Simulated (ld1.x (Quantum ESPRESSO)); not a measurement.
## Pa (Z = 91), TM: configuration errors across variants

```
Element                 : protactinium (Pa)
Generator               : ld1.x (Quantum ESPRESSO) 7.5
Type                    : norm-conserving Troullier–Martins (Kleinman–Bylander form)
Functional              : LDA (PZ)
Relativity              : scalar-relativistic
Frozen core             : [Xe] 4f14 5d10
Valence charge          : 13
Reference configuration : 5f2 6s2 6p6 6d1.5 7s1.5 7p0
Partial waves           : 6s (bound): rc 2.35 bohr; 6p (bound): rc 1.85 bohr; 6d (bound): rc 3.85 bohr; 5f (bound): rc 1.50 bohr
Local potential         : all-electron potential smoothed inside 2.75 bohr (lloc = -1)
Core correction         : none
```

Occupied shells without a wave of their own: 7s. They enter only through the test configuration that unscreens the potential.

All-electron excitation energies from the reference (eV): (1) 5f2 6s2 6p6 6d1 7s2 7p0 -0.928; (2) 5f2 6s2 6p6 6d1 7s1 7p0 5.878; (3) 5f2 6s2 6p6 6d1 7s0 7p0 17.995; (4) 5f2 6s2 6p6 6d1 7s1.5 7p0 1.840; (5) 5f2 6s2 6p6 6d0 7s0 7p0 36.087; (6) 5f3 6s2 6p6 6d1 7s0 7p0 8.024; (7) 5f2 6s2 6p6 6d1.5 7s1.5 7p0 spin -1.035; (8) 5f2 6s2 6p6 6d1 7s2 7p0 spin -1.609.

Spin tests fill each open shell by Hund’s rule, majority spin first.

For the base: The 7s level has no wave, so the channel is fitted at the deeper level alone: the likely source of the large errors.

On the changes marked as counting shells twice: ld1.x takes every shell without a wave as core, so the model core holds the marked electrons as well and exchange and correlation see them twice. This cancels in the reference configuration, but the file is broken for other ones, and its errors say nothing about a proper core correction.

Tests that are not counted but printed errors over 1 eV. “wave 6d (bound): rc 3.85 bohr becomes 6d (bound): rc 5.56 bohr”: 5f2 6s2 6p6 6d1 7s0 7p1 (solver errors, printed error -1142 eV).

5 further variants failed, have other tests or another functional or relativity, and are left out.

A true bound ghost makes a file unfit for plane-wave use even where its test errors are small: the radial tests pick states by their node count and pass the ghost by. Where a test does run into it, the solver fails or the error is huge.

The file “base” misses its own reference levels by 0.7 eV. The file “wave 6d (bound): rc 3.85 bohr becomes 6d (bound): rc 5.56 bohr” misses its own reference levels by 0.7 eV. The file “wave 6p (bound): rc 1.85 bohr becomes 6p (bound): rc 1.88 bohr” misses its own reference levels by 0.7 eV. The file “wave 5f (bound): rc 1.50 bohr becomes 5f (bound): rc 2.08 bohr” misses its own reference levels by 0.7 eV. The file “core correction a·sin(br)/r model core inside 1.42 bohr (7s counted twice)” misses its own reference levels by 0.7 eV.

Errors AE − PS in meV (a dash: test not solved or not reliable):

```tsv
change	(1)	(2)	(3)	(4)	(5)	(6)	(7)	(8)	bound ghosts
base	-357	+464	+1740	+4.1	+2335	+939	+586	+244	p
wave 6d (bound): rc 3.85 bohr becomes 6d (bound): rc 5.56 bohr	-351	+470	+1734	+11	+2543	+884	+567	+225	p
wave 6p (bound): rc 1.85 bohr becomes 6p (bound): rc 1.88 bohr	-357	+464	+1740	+4.1	+2335	+939	+586	+243	p
all radii scaled by about 0.84 (s 1.98, p 1.56, d 3.26, f 1.26 bohr); local potential all-electron potential smoothed inside 2.32 bohr (lloc = -1)	-36	+45	+171	-0.4	+220	+57	+637	+579	none
wave 5f (bound): rc 1.50 bohr becomes 5f (bound): rc 2.08 bohr	-357	+464	+1740	+4.2	+2337	+971	+558	+214	p
local potential all-electron potential smoothed inside 2.10 bohr (lloc = -2)	-75	+95	+356	+0.1	+471	+180	+619	+525	none
core correction a·sin(br)/r model core inside 1.42 bohr (7s counted twice)	-359	+402	+1367	-6.7	+1615	+743	+104	-190	p
```

(1) Give the same row for: wave 6s (bound): rc 2.35 bohr becomes 6s (bound): rc 2.84 bohr.

## Answers

(1) -323, +418, +1567, +3.6, +2098, +863, +573, +258; bound ghosts: p. Not counted: 5f2 6s2 6p6 6d1 7s0 7p1 (solver errors, printed error -1153 eV).

Run times: 8 timed runs behind this needed 3.4 to 5.6 s of wall time each (median 3.6 s), on one thread (processor not recorded).
